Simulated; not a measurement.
Program: an electronic-structure code.

input.yaml

```yaml
crystal:
  periodic: [false, false, false]
  atoms:
    - { symbol: Ge, position_ang: [0.000335, 0.0, -0.214662] }
    - { symbol: H, position_ang: [0.000194, 0.0, 1.325923] }
    - { symbol: H, position_ang: [1.452668, 0.0, -0.72674] }
    - { symbol: H, position_ang: [-0.725724, 1.257699, -0.726992] }
    - { symbol: H, position_ang: [-0.725724, -1.257699, -0.726992] }
    - { symbol: H, position_ang: [-0.00015, 0.0, 4.080862] }
magnetization:
  spin_polarized: true
  initial_magnetization: 1
basis:
  gaussian: { orbitals: def2-SVP }
hamiltonian:
  xc: b3lyp
neb:
  order_check: false
  images: 8
  f_tol: 0.05
  max_iterations: 8
  climbing: false
  final_atoms:
    - { symbol: Ge, position_ang: [0.00057291, 0.0, -0.61932418] }
    - { symbol: H, position_ang: [-2.734e-05, 0.0, 3.08614685] }
    - { symbol: H, position_ang: [1.47102561, 0.0, -1.10128603] }
    - { symbol: H, position_ang: [-0.73481438, 1.273532, -1.10082025] }
    - { symbol: H, position_ang: [-0.73481438, -1.273532, -1.10082025] }
    - { symbol: H, position_ang: [-0.00034343, 0.0, 3.84750286] }
  initial_path: idpp
  relax_end_points: true
```

Launched with:

```bash
$ dft run input.yaml --threads 1 --pin off --max-ram 2048MiB --backend cpu --events-out ev --progress --plain --runs-dir out
```

Q: What happens when this is run?

A: The input was rejected before any iteration.

```
Error: invalid value for `basis.gaussian`: such a run doesn't read neb.relax_end_points; remove what it names
```

Run time: the B3LYP/def2-SVP path search behind this (6 atoms in its input) lasted 0.02 s of wall time on one thread of Arm Neoverse V1. The host was shared, so the time is rough. The program was a development build.
